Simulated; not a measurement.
Species: Fm2+. Configuration: [Xe] 4f14 5d10 5f12 6s1.5 6p6 7s0.5 (fractional occupations, a model configuration).

Calculated with a radial shooting solver on a logarithmic mesh with Libxc functionals: Dirac Kohn-Sham, PBEsol, spin-unpolarised, spherical densities, finite nucleus; open shells fill j = l - 1/2 first; Fermi nuclear charge, rms radius 5.89 fm (estimated from 0.836 A^(1/3) + 0.57 fm).

Energy parts (hartree):
part                       energy
total                 -34871.2759
kinetic                44870.8991
electron-nucleus      -91986.8420
Hartree                12796.8647
exchange-correlation    -552.1977

Orbitals (lengths in bohr, moments of r in powers of bohr; <r^-3> diverges for s and p1/2; r(90%) holds 90 % of the orbital's charge):
orbital,occ.,eigenvalue (hartree),<r^-3>,r(90%)
1s1/2,2,-5222.476,-,0.0225
2s1/2,2,-1008.224,-,0.0789
2p1/2,2,-976.7186,-,0.0677
2p3/2,4,-761.9835,48040,0.0828
3s1/2,2,-261.5003,-,0.192
3p1/2,2,-246.7204,-,0.184
3p3/2,4,-196.1752,12370,0.212
3d3/2,4,-172.8340,2220,0.188
3d5/2,6,-163.1177,1619,0.196
4s1/2,2,-70.12712,-,0.400
4p1/2,2,-63.22014,-,0.400
4p3/2,4,-49.49641,3417,0.454
4d3/2,4,-38.56627,586.5,0.456
4d5/2,6,-36.12917,414.8,0.471
4f5/2,6,-21.71972,107.6,0.464
4f7/2,8,-21.04280,99.49,0.472
5s1/2,2,-16.56407,-,0.800
5p1/2,2,-13.70184,-,0.830
5p3/2,4,-10.14214,880.1,0.946
5d3/2,4,-5.94796,129.4,1.06
5d5/2,6,-5.42200,89.62,1.10
6s1/2,1.5,-2.82657,-,1.78
6p1/2,2,-1.97142,-,2.01
6p3/2,4,-1.41727,126.8,2.40
5f5/2,6,-0.85717,12.35,1.73
5f7/2,6,-0.78368,10.99,1.80
7s1/2,0.5,-0.60958,-,4.53

The highest occupied level is 7s1/2 at -16.587 eV. Summed over all electrons, <r^2> = 56.26 bohr^2, which gives a Langevin (diamagnetic) susceptibility term of -44.6 x 10^-6 cm^3/mol. The density falls to 0.001 e/bohr^3 at r = 3.85 bohr.

Cost: the calculation behind this took 0.19 s on one thread (processor not recorded).
